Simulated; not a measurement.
Cl IV, configuration [Ne] 3s2 3p2.

Method: non-relativistic Kohn-Sham, exchange-only LDA, spin-polarised, spherical densities, point nucleus; open shells are filled with parallel spins first; computed with a radial shooting solver on a logarithmic mesh with Libxc functionals.

Energy parts (hartree):
total: -454.68947
kinetic: 454.68947
electron-nucleus: -1063.34737
Hartree: 178.20354
exchange: -24.23510

Orbitals (lengths in bohr, moments of r in powers of bohr; <r^-3> diverges for s and p1/2):
| orbital | occ. | eigenvalue (hartree) | <r> | <r^-3> |
|---|---|---|---|---|
| 1s up | 1 | -101.9792 | 0.09166 | - |
| 1s down | 1 | -101.9600 | 0.09165 | - |
| 2s up | 1 | -10.76047 | 0.4477 | - |
| 2s down | 1 | -10.73759 | 0.4470 | - |
| 2p up | 3 | -8.62110 | 0.4075 | 101.2 |
| 2p down | 3 | -8.59335 | 0.4069 | 101.3 |
| 3s up | 1 | -2.15117 | 1.402 | - |
| 3s down | 1 | -2.01567 | 1.409 | - |
| 3p up | 2 | -1.65842 | 1.516 | 11.22 |
| 3p down | 0 | -1.52743 | 1.536 | 11.04 |
| 3d up | 0 | -0.95867 | 1.806 | 0.7245 |
| 3d down | 0 | -0.84489 | 1.892 | 0.6874 |
| 4s up | 0 | -0.73582 | 3.273 | - |
| 4s down | 0 | -0.68865 | 3.411 | - |

The highest occupied level is 3p up at -45.128 eV. Virial ratio -V/T = 2.00000. Summed over all electrons, <r^2> = 11.59 bohr^2, which gives a Langevin (diamagnetic) susceptibility term of -9.18 x 10^-6 cm^3/mol. The electron density at the nucleus is 3207 e/bohr^3. For comparison, the ionisation energy in NIST's Atomic Spectra Database is 53.2 eV (semi-empirical). In exact Kohn-Sham theory the highest level is minus the ionisation energy, but local and semilocal functionals leave it too shallow, through self-interaction and a potential that decays too fast; potentials with the right tail come closer.

Time and hardware: the calculation behind this took 0.07 s (wall time) on one thread (processor not recorded).
